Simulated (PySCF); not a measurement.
H4BClS (SMILES BCl.S), singlet, at a GFN2-xTB geometry; MP2/def2-SVP run with PySCF.

PySCF was given this input:
```python
from pyscf import gto, scf, mp

mol = gto.Mole()
mol.atom = '''
    B     0.98300036   -0.26439170   -0.09728052
    H     1.35523509   -1.27055321    0.38734516
    H     1.77989466    0.57109743   -0.32684344
    Cl   -0.21305586   -0.50522071   -1.42947709
    S    -0.15620160    0.58829425    1.42413358
    H    -0.76262845    1.47410512    0.63096791
    H    -1.16632799   -0.27664677    1.30990615
'''
mol.basis = 'def2-svp'
mol.verbose = 4
mol.max_memory = 1800
mol.build()

mf = scf.RHF(mol)
mf.kernel()

pt = mp.MP2(mf, frozen=11)
pt.kernel()
print('E(MP2) = %.10f' % pt.e_tot)
```

The log (banner, timings and long lists left out):

```
PySCF version 2.14.0

[INPUT] verbose = 4
[INPUT] num. atoms = 7
[INPUT] num. electrons = 42
[INPUT] charge = 0
[INPUT] spin (= nelec alpha-beta = 2S) = 0
[INPUT] symmetry False subgroup None
[INPUT] Mole.unit = angstrom
[INPUT] Symbol           X                Y                Z      unit          X                Y                Z       unit  Magmom
[INPUT]  1 B      0.983000360000  -0.264391700000  -0.097280520000 AA    1.857601460749  -0.499627902608  -0.183833540055 Bohr   0.0
[INPUT]  2 H      1.355235090000  -1.270553210000   0.387345160000 AA    2.561023154500  -2.400997593587   0.731976268076 Bohr   0.0
[INPUT]  3 H      1.779894660000   0.571097430000  -0.326843440000 AA    3.363513437976   1.079217733143  -0.617644587211 Bohr   0.0
[INPUT]  4 Cl    -0.213055860000  -0.505220710000  -1.429477090000 AA   -0.402617224634  -0.954728774358  -2.701320201440 Bohr   0.0
[INPUT]  5 S     -0.156201600000   0.588294250000   1.424133580000 AA   -0.295178244219   1.111715013156   2.691222430996 Bohr   0.0
[INPUT]  6 H     -0.762628450000   1.474105120000   0.630967910000 AA   -1.441158905302   2.785654955619   1.192356543289 Bohr   0.0
[INPUT]  7 H     -1.166327990000  -0.276646770000   1.309906150000 AA   -2.204040472514  -0.522786628546   2.475363872383 Bohr   0.0

nuclear repulsion = 132.580067238164
number of shells = 34
number of NR pGTOs = 124
number of NR cGTOs = 70
basis = def2-svp
ecp = {}

******** <class 'pyscf.scf.hf.RHF'> ********
method = RHF
initial guess = minao
damping factor = 0
level_shift factor = 0
DIIS = <class 'pyscf.scf.diis.CDIIS'>
diis_start_cycle = 1
diis_space = 8
diis_damp = 0
SCF conv_tol = 1e-09
SCF conv_tol_grad = None
SCF max_cycles = 50
direct_scf = True
direct_scf_tol = 1e-13
Set gradient conv threshold to 3.16228e-05
Initial guess from minao.
init E= -883.894103723731
  HOMO = -0.330548046197413  LUMO = 0.10379966181437  gap/eV = 11.81920
cycle= 1 E= -883.714590669218  delta_E= 0.18  |g|= 0.349  |ddm|= 2.24
  HOMO = -0.375067512869481  LUMO = 0.0968718058570719  gap/eV = 12.84212
cycle= 2 E= -883.76173863716  delta_E= -0.0471  |g|= 0.116  |ddm|= 0.583
  HOMO = -0.395805523469853  LUMO = 0.130231533564248  gap/eV = 14.31420
cycle= 3 E= -883.766200421144  delta_E= -0.00446  |g|= 0.0336  |ddm|= 0.176
  HOMO = -0.397822644794128  LUMO = 0.134052638742287  gap/eV = 14.47306
cycle= 4 E= -883.766812122395  delta_E= -0.000612  |g|= 0.00749  |ddm|= 0.0606
  HOMO = -0.397106911665206  LUMO = 0.133238921481883  gap/eV = 14.43145
cycle= 5 E= -883.766842938008  delta_E= -3.08e-05  |g|= 0.00206  |ddm|= 0.0149
  HOMO = -0.397523286283628  LUMO = 0.133297581639782  gap/eV = 14.44437
cycle= 6 E= -883.766845798348  delta_E= -2.86e-06  |g|= 0.000474  |ddm|= 0.00532
  HOMO = -0.397521304133714  LUMO = 0.133321206074904  gap/eV = 14.44496
cycle= 7 E= -883.766845965314  delta_E= -1.67e-07  |g|= 0.000118  |ddm|= 0.0015
  HOMO = -0.397554185866962  LUMO = 0.133330035552451  gap/eV = 14.44610
cycle= 8 E= -883.766845974927  delta_E= -9.61e-09  |g|= 2.72e-05  |ddm|= 0.000349
  HOMO = -0.39755347053101  LUMO = 0.133330556272839  gap/eV = 14.44609
cycle= 9 E= -883.766845975497  delta_E= -5.7e-10  |g|= 6.15e-06  |ddm|= 8.07e-05
  HOMO = -0.397553931044087  LUMO = 0.133330586907233  gap/eV = 14.44610
Extra cycle  E= -883.766845975517  delta_E= -1.96e-11  |g|= 2.31e-06  |ddm|= 1.38e-05
converged SCF energy = -883.766845975517

******** <class 'pyscf.mp.mp2.RMP2'> ********
nocc = 10, nmo = 59
frozen orbitals 11
E(RMP2) = -884.146934746839  E_corr = -0.380088771322125
E(SCS-RMP2) = -884.147233372901  E_corr = -0.380387397384249
E_corr(same-spin) = -0.0873682248488088
E_corr(oppo-spin) = -0.292720546473316
E(MP2) = -884.1469347468
```
